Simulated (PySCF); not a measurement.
Isomers of C2H8O2Si, one GFN2-xTB conformer each. Single-point energies are computed at PBE0/pcSseg-1 (PySCF, gas phase, no added dispersion term), electronic only.

```json
{"SMILES": "C[Si](C)(O)O", "GFN2-xTB relative energy (kJ/mol)": "21.7"}
{"SMILES": "CO[SiH2]OC", "GFN2-xTB relative energy (kJ/mol)": "0.0"}
```

Conformers: `[CH3:1][Si:2]([CH3:3])([OH:4])[OH:5]` with C1–Si2–O4–H -62°, C1–Si2–O5–H -101°; `[CH3:1][O:2][SiH2:3][O:4][CH3:5]` with C1–O2–Si3–O4 -176°, O2–Si3–O4–C5 -53°.

Task: What does PBE0/pcSseg-1 give for the same structures?

Result: 
| SMILES | PBE0/pcSseg-1 E (Eh) | PBE0/pcSseg-1 (kJ/mol) | GFN2-xTB (kJ/mol) | point group |
| --- | --- | --- | --- | --- |
| C[Si](C)(O)O | -520.66858 | 0.0 | 21.7 | near Cs |
| CO[SiH2]OC | -520.59418 | 195.3 | 0.0 | C1 |

GFN2-xTB puts CO[SiH2]OC lowest instead. As drawn, the lower has an O–H bond and an Si–C bond, which the higher lacks.

Task: Which frontier levels, dipoles and rotational constants go with these structures?

Result: 
```tsv
SMILES	HOMO (eV, PBE0/pcSseg-1)	LUMO (eV)	dipole (D)	A, B, C (MHz)
C[Si](C)(O)O	-7.85	0.97	1.73	3635, 3509, 3193
CO[SiH2]OC	-7.98	1.03	1.58	9462, 2213, 1908
```

Time and hardware: of two timed runs behind this (PBE0/pcSseg-1 NMR shielding; inputs of 13 atoms), the shorter took 10 s of wall time and the longer 12 s, on one thread (processor not recorded).
